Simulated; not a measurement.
Species: Rf8+. Configuration: [Hg] 5f10 6p4 6d2 (not the ground configuration).

All-electron calculation, Dirac Kohn-Sham, BLYP, spin-unpolarised, spherical densities, finite nucleus; open shells fill j = l - 1/2 first; Fermi nuclear charge, rms radius 5.95 fm (estimated from 0.836 A^(1/3) + 0.57 fm). Program: a radial shooting solver on a logarithmic mesh with Libxc functionals.

Energy parts (eV):
| part | energy |
|---|---|
| total | -1052948.44 |
| kinetic | 1397132.21 |
| electron-nucleus | -2805748.33 |
| Hartree | 372044.77 |
| exchange-correlation | -16377.08 |

Orbitals (lengths in bohr, moments of r in powers of bohr):
[
 {"orbital": "1s1/2", "occ.": "2", "eigenvalue (eV)": "-157265.8", "<r^2>": "0.0001814", "<r>": "0.01125", "<r^4>": "9.893e-08"},
 {"orbital": "2s1/2", "occ.": "2", "eigenvalue (eV)": "-30961.69", "<r^2>": "0.002613", "<r>": "0.04625", "<r^4>": "0.00001250"},
 {"orbital": "2p1/2", "occ.": "2", "eigenvalue (eV)": "-30053.35", "<r^2>": "0.001736", "<r>": "0.03662", "<r^4>": "6.791e-06"},
 {"orbital": "2p3/2", "occ.": "4", "eigenvalue (eV)": "-22860.51", "<r^2>": "0.002887", "<r>": "0.04863", "<r^4>": "0.00001646"},
 {"orbital": "3s1/2", "occ.": "2", "eigenvalue (eV)": "-8209.950", "<r^2>": "0.01705", "<r>": "0.1214", "<r^4>": "0.0004451"},
 {"orbital": "3p1/2", "occ.": "2", "eigenvalue (eV)": "-7778.681", "<r^2>": "0.01506", "<r>": "0.1130", "<r^4>": "0.0003663"},
 {"orbital": "3p3/2", "occ.": "4", "eigenvalue (eV)": "-6069.388", "<r^2>": "0.02105", "<r>": "0.1344", "<r^4>": "0.0006945"},
 {"orbital": "3d3/2", "occ.": "4", "eigenvalue (eV)": "-5392.311", "<r^2>": "0.01555", "<r>": "0.1151", "<r^4>": "0.0004254"},
 {"orbital": "3d5/2", "occ.": "6", "eigenvalue (eV)": "-5074.819", "<r^2>": "0.01710", "<r>": "0.1211", "<r^4>": "0.0005050"},
 {"orbital": "4s1/2", "occ.": "2", "eigenvalue (eV)": "-2334.019", "<r^2>": "0.07724", "<r>": "0.2612", "<r^4>": "0.008535"},
 {"orbital": "4p1/2", "occ.": "2", "eigenvalue (eV)": "-2129.361", "<r^2>": "0.07568", "<r>": "0.2575", "<r^4>": "0.008385"},
 {"orbital": "4p3/2", "occ.": "4", "eigenvalue (eV)": "-1656.972", "<r^2>": "0.1007", "<r>": "0.2976", "<r^4>": "0.01467"},
 {"orbital": "4d3/2", "occ.": "4", "eigenvalue (eV)": "-1335.518", "<r^2>": "0.09705", "<r>": "0.2903", "<r^4>": "0.01436"},
 {"orbital": "4d5/2", "occ.": "6", "eigenvalue (eV)": "-1253.769", "<r^2>": "0.1045", "<r>": "0.3015", "<r^4>": "0.01657"},
 {"orbital": "4f5/2", "occ.": "6", "eigenvalue (eV)": "-830.4763", "<r^2>": "0.09243", "<r>": "0.2824", "<r^4>": "0.01463"},
 {"orbital": "4f7/2", "occ.": "8", "eigenvalue (eV)": "-807.2291", "<r^2>": "0.09577", "<r>": "0.2877", "<r^4>": "0.01565"},
 {"orbital": "5s1/2", "occ.": "2", "eigenvalue (eV)": "-653.2279", "<r^2>": "0.3080", "<r>": "0.5246", "<r^4>": "0.1319"},
 {"orbital": "5p1/2", "occ.": "2", "eigenvalue (eV)": "-565.9663", "<r^2>": "0.3243", "<r>": "0.5372", "<r^4>": "0.1485"},
 {"orbital": "5p3/2", "occ.": "4", "eigenvalue (eV)": "-438.0253", "<r^2>": "0.4288", "<r>": "0.6182", "<r^4>": "0.2595"},
 {"orbital": "5d3/2", "occ.": "4", "eigenvalue (eV)": "-309.8172", "<r^2>": "0.4997", "<r>": "0.6642", "<r^4>": "0.3671"},
 {"orbital": "5d5/2", "occ.": "6", "eigenvalue (eV)": "-290.7502", "<r^2>": "0.5386", "<r>": "0.6897", "<r^4>": "0.4265"},
 {"orbital": "5f5/2", "occ.": "6", "eigenvalue (eV)": "-143.5886", "<r^2>": "0.8145", "<r>": "0.8375", "<r^4>": "1.099"},
 {"orbital": "5f7/2", "occ.": "4", "eigenvalue (eV)": "-140.0005", "<r^2>": "0.8472", "<r>": "0.8542", "<r^4>": "1.189"},
 {"orbital": "6s1/2", "occ.": "2", "eigenvalue (eV)": "-194.4070", "<r^2>": "1.293", "<r>": "1.079", "<r^4>": "2.310"},
 {"orbital": "6p1/2", "occ.": "2", "eigenvalue (eV)": "-164.2925", "<r^2>": "1.482", "<r>": "1.154", "<r^4>": "3.074"},
 {"orbital": "6p3/2", "occ.": "2", "eigenvalue (eV)": "-136.8277", "<r^2>": "1.971", "<r>": "1.332", "<r^4>": "5.400"},
 {"orbital": "6d3/2", "occ.": "2", "eigenvalue (eV)": "-98.2235", "<r^2>": "2.781", "<r>": "1.579", "<r^4>": "10.97"},
 {"orbital": "6d5/2", "occ.": "0", "eigenvalue (eV)": "-94.9428", "<r^2>": "2.972", "<r>": "1.633", "<r^4>": "12.48"}
]

The highest occupied level is 6d3/2 at -98.224 eV. Summed over all electrons, <r^2> = 34.92 bohr^2, which gives a Langevin (diamagnetic) susceptibility term of -27.7 x 10^-6 cm^3/mol. The density falls to 0.001 e/bohr^3 at r = 2.91 bohr. The electron density at the nucleus is 1.72e+07 e/bohr^3.

Run on one thread of a shared host, so times are rough (Arm Neoverse V2): 0.2 s of CPU time, 0.2 s wall, 15 iterations on 2189 mesh points.
